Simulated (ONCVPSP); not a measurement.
**Pseudopotentials across the periodic table**

Generated with ld1.x 7.5 (TM, RRKJ, ultrasoft, PAW), atompaw 4.2 or ONCVPSP 4.0.1. The cutoff is in Ry: for ld1.x and atompaw files where the sum of valence levels is converged to 10 mRy in a Bessel basis, for ONCV files where the hardest occupied wave has 1 mHa per electron of residual kinetic energy. The error is the largest all-electron minus pseudo excitation energy over each file’s own test configurations (ionisations up to +4, promotions, holes and added fractions of an electron), all of which were solved. The labels leave out finer settings (local radius, basis sizes, second energies), which also bear on the numbers. Spin-polarised tests are not counted. The rows are a selection from randomly drawn settings: files with unsolved tests, undetermined cutoffs or missed reference levels are left out.

| element | potential | cutoff (Ry) | largest error (meV) | bound ghosts |
| --- | --- | --- | --- | --- |
| B | ONCV, PBE, scalar-relativistic, rc 1.30/3.25 (sp), local smoothed, core correction yes, reference 2s2 2p0.5, qcut 6.3/4.5, projectors 2/2 | 26 | +220 | none |
| B | ONCV, revPBE, scalar-relativistic, rc 1.15/2.40/2.30 (spd), local smoothed, core correction yes, reference 2s2 2p1, qcut 6.1/7.2/4.8, projectors 2/2/1 | 25 | +101 | none |
| O | ONCV, PBEsol, scalar-relativistic, rc 0.95/2.15/1.95 (spd), local s, core correction yes, reference 2s2 2p4, qcut 7.8/6.2/5.7, projectors 0/2/2 | 66 | +4163 | none |
| O | ONCV, LDA (Perdew-Zunger), scalar-relativistic, rc 0.90/1.85/1.55 (spd), local smoothed, core correction yes, reference 2s2 2p4, qcut 7/9/6, projectors 3/2/2 | 211 | +1556 | none |
| O | ONCV, PBE, non-relativistic, rc 0.95/1.05/0.80 (spd), local smoothed, core correction yes, reference 2s2 2p4, qcut 6.8/8/10.4, projectors 2/2/2 | 183 | +463 | none |
| P | ONCV, PBE, non-relativistic, rc 1.00/0.95 (sp), local smoothed, core correction no, reference 2s2 2p6 3s2 3p3, qcut 11.7/18.1, projectors 2/2 | 220 | +634 | none |
| Mn | ONCV, PBE, fully relativistic, rc 1.70/0.80/1.45 (spd), local smoothed, core correction yes, reference 3s2 3p6 3d6 4s1, qcut 8.9/9.5/11.1, projectors 3/2/2 | 172 | +9.0 | none |
| In | ONCV, PBE, scalar-relativistic, rc 1.50/1.45/1.10 (spd), local smoothed, core correction no, reference 4s2 4p6 4d10 5s2 5p0.5, qcut 7.9/8.8/7.7, projectors 2/3/2 | 221 | -13 | none |
| U | ONCV, PBE, scalar-relativistic, rc 2.35/2.35/3.50/1.55 (spdf), local smoothed, core correction yes, reference 5f3 6s2 6p6 6d1 7s1, qcut 5.8/4.7/4.1/12.4, projectors 2/1/2/2 | 103 | +250 | none |

(1) Fill in the row for Zn: ONCV, PBE, fully relativistic, rc 1.05/0.85/1.50 (spd), local smoothed, core correction yes, reference 3s2 3p6 3d10 4s2, qcut 9.9/15.9/10.8, projectors 2/2/2.

## Answers

(1) cutoff 172 Ry, largest error +89 meV, bound ghosts: none.

Time and hardware: 10 timed runs behind this needed 1.9 to 10 s of wall time each (median 5.4 s), on one thread of AMD EPYC 7R43 (where recorded). Some machines were shared with other jobs.
